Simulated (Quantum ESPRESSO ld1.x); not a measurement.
Results of a calculation; reference values are marked as such.
Np48+, 45 electrons, occupied as [Kr] 4d9. Level of theory: Dirac Kohn-Sham, LDA (Slater exchange, Perdew-Zunger correlation), spin-unpolarised, spherical densities, point nucleus; open shells are shared between the two j in proportion to 2j + 1 (ld1.x of Quantum ESPRESSO 7.5).

Normalised radial functions P(r) = r R(r) (large component), r in bohr:

```
   r/bohr * 4p1/2, o 4d3/2, + 5p3/2 (the largest magnitude, 2.19, reaches the edge; | marks zero, & curves that meet)
 0.001322                             &*
 0.001503                             &*
 0.001708                             &*
 0.001941                             &*
 0.002206                             & *
 0.002507                             & *
  0.00285                             & *
 0.003239                             & *
 0.003681                             o+ *
 0.004184                             o+ *
 0.004755                             o+ *
 0.005404                             o+  *
 0.006142                             o+   *
 0.006981                             o +  *
 0.007934                             o +   *
 0.009017                             o +    *
  0.01025                             o  +   *
  0.01165                             |o +    *
  0.01324                             |o  +    *
  0.01505                             |o   +    *
   0.0171                             | o  +     *
  0.01944                             | o   +    *
  0.02209                             |  o   +    *
  0.02511                             |  o   +    *
  0.02854                             |   o  +   *
  0.03243                             |     o+  *
  0.03686                             |      & *
  0.04189                             |     &  o
  0.04762                             |  *+     o
  0.05412                            *| +         o
  0.06151                        *    +             o
  0.06991                   *      +  |              o
  0.07945               *       +     |               o
   0.0903             *       +       |               o
   0.1026            *      +         |              o
   0.1166              *    +         |           o
   0.1326                   * +       |      o
   0.1507                         &   |o
   0.1713                        o    |+   *
   0.1946                 o           |      +     *
   0.2212          o                  |          +         *
   0.2514      o                      |             +          *
   0.2858    o                        |           +              *
   0.3248    o                        |      +                 *
   0.3691       o                     +                    *
   0.4195            o       +        |              *
   0.4768            +    o           |         *
   0.5419         +           o       |     *
   0.6159         +               o   |  *
   0.7001            +              o |*
   0.7956                  +         o*
   0.9043                      +      &
    1.028                          +  &
    1.168                            +&
    1.328                             &
    1.509                             &
    1.715                             &
```

4p1/2: eigenvalue -3313.6 eV, 2 radial nodes at r = 0.0522, 0.160 bohr, <r> = 0.291 bohr, 90 % of the charge inside 0.418 bohr. 4d3/2: eigenvalue -2772.6 eV, 1 radial node at r = 0.155 bohr, <r> = 0.307 bohr, 90 % of the charge inside 0.449 bohr. 5p3/2 (empty): eigenvalue -1729.0 eV, 3 radial nodes at r = 0.0609, 0.167, 0.367 bohr, <r> = 0.555 bohr, 90 % of the charge inside 0.774 bohr.

The run behind this took 1.2 s of wall time on one thread (processor not recorded).
